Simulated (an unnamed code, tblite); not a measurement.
Cost and result up the ladder for HfCp2Br2 (C10H10Br2Hf) (23 atoms). Total charge 0; singlet. Geometry: PBE-D4/def2-SVP.

```tsv
atom	x (Å)	y (Å)	z (Å)
Hf1	0.427	-0.461	0.286
C2	-1.248	1.357	0.798
C3	-0.164	1.553	1.700
C4	-0.145	0.449	2.610
C5	-1.203	-0.429	2.262
C6	-1.875	0.115	1.123
H7	-1.552	2.043	-0.001
H8	0.532	2.401	1.704
H9	0.584	0.293	3.415
H10	-1.438	-1.379	2.752
H11	-2.740	-0.329	0.614
C12	-0.595	0.028	-1.960
C13	-0.034	-1.273	-2.084
C14	1.385	-1.157	-1.977
C15	1.703	0.222	-1.817
C16	0.484	0.957	-1.786
H17	-1.662	0.275	-2.011
H18	-0.593	-2.207	-2.208
H19	2.102	-1.987	-1.993
H20	2.709	0.639	-1.700
H21	0.394	2.046	-1.684
Br22	2.812	-0.168	1.230
Br23	0.119	-2.988	0.724
```

The unnamed code on 4 threads of Arm Neoverse V1 on a shared host. Times are rough, summed over both states, and most runs start from the orbitals of an earlier one. PBE0-D4/def2-SVP serves as the yardstick here, not as an exact answer. The other state is a triplet.

In the def2 sets Hf takes a core potential; there is no spin–orbit coupling. The xTB rows come from tblite. HOMO above LUMO, or a gap near zero within one spin, warns that the state may not be the lowest or that an electron is smeared out.

xTB has no spin-polarisation term.

```tsv
level	functions	wall time	vertical triplet (eV)	difference from PBE0-D4/def2-SVP (eV)	remarks
GFN1-xTB	87	–	2.64	-0.95	–
GFN2-xTB	77	–	2.40	-1.19	–
PBE-D4/def2-SVP	286	38 s	3.24	-0.35	gap within one spin near zero (triplet)
PBE0-D4/def2-SVP	286	93 s	3.59	0.00	–
```
